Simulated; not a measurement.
An input meant for Zn₂O₂⁺ (charge 1, doublet).

```yaml
crystal:
  periodic: [false, false, false]
  atoms:
    - {symbol: Zn, position_ang: [1.543662, 0.171739, -0.009273]}
    - {symbol: Zn, position_ang: [-0.338994, 0.992651, -1.210859]}
    - {symbol: O, position_ang: [-0.181383, -0.725090, 0.792521]}
    - {symbol: O, position_ang: [-1.178998, -0.281448, 0.468393]}
basis:
  gaussian: {orbitals: pcseg-2}
total_charge: 1
magnetization: {spin_polarized: true, initial_magnetization: 1}
hamiltonian: {xc: {name: PBE0}, dispersion: d4}
relax: {f_tol: 0.001, max_steps: 2}
output: {forces: true}
```

```sh
$ dft run in.yaml --threads 4 --pin off --events-out ev --progress --plain --max-ram 3916MiB
```

Shortened log:

```
Functional definition: PBE0
1348 factors; their error is unknown
mean field evaluation 1: about -100866.2675 eV, gradient 9.1e1 eV
mean field evaluation 2: about -100286.2372 eV, gradient 2.6e2 eV
mean field evaluation 4: about -100903.4494 eV, gradient 2.7e1 eV
mean field evaluation 8: about -100907.5319 eV, gradient 1.1e0 eV
mean field evaluation 16: about -100908.1031 eV, gradient 8.5e-2 eV
mean field evaluation 32: about -100907.9454 eV, gradient 5.1e-1 eV
mean field -100908.10317797 eV, -3708.3043938216 hartree, gradient 4.2e-5 eV, S^2 1.000692; 2 other end points of the search recorded, 0 dependent functions left out
reference -100908.10320325 eV, -3708.3043947503 hartree; 38, 37 occupied and 134, 135 virtual orbitals, 1348 factors
relax step   1: F+E_penalty+E_count = -100908.16822079 eV  Δ(F+E_penalty+E_count) = +0.000e0 eV  max|allowed force component| = 7.433e0 eV/Å  Δτ_max = 0.0000 Å  (70 SCF iters, accepted)
1348 factors; their error is unknown
mean field -100908.71674918 eV, -3708.3269421475 hartree, gradient 2.0e-5 eV, S^2 0.867316; 0 other end points of the search recorded, 0 dependent functions left out
reference -100908.71677416 eV, -3708.3269430656 hartree; 38, 37 occupied and 134, 135 virtual orbitals, 1348 factors
relax step   2: F+E_penalty+E_count = -100908.78143592 eV  Δ(F+E_penalty+E_count) = -6.132e-1 eV  max|allowed force component| = 2.878e-1 eV/Å  Δτ_max = 0.1944 Å  (59 SCF iters, accepted)
Error: geometry relaxation did not converge after 2 steps: max|allowed force component| = 2.88e-1 eV/Å (threshold 1.0e-3). Raise `relax.max_steps` over both its present limit and 2, loosen `relax.f_tol`, or start from a geometry closer to equilibrium. Where this run's directory can be resumed (`checkpoint.write`), a resume goes on for up to `relax.max_steps` more
```

In this input the relaxation is allowed too few steps for its threshold. The SCF steps converged, but the relaxation ran out of steps.

The calculation behind this (4 atoms in its input) lasted 13 s of wall time on 4 threads of Arm Neoverse V2. The host was shared with other jobs. The program was a development build.
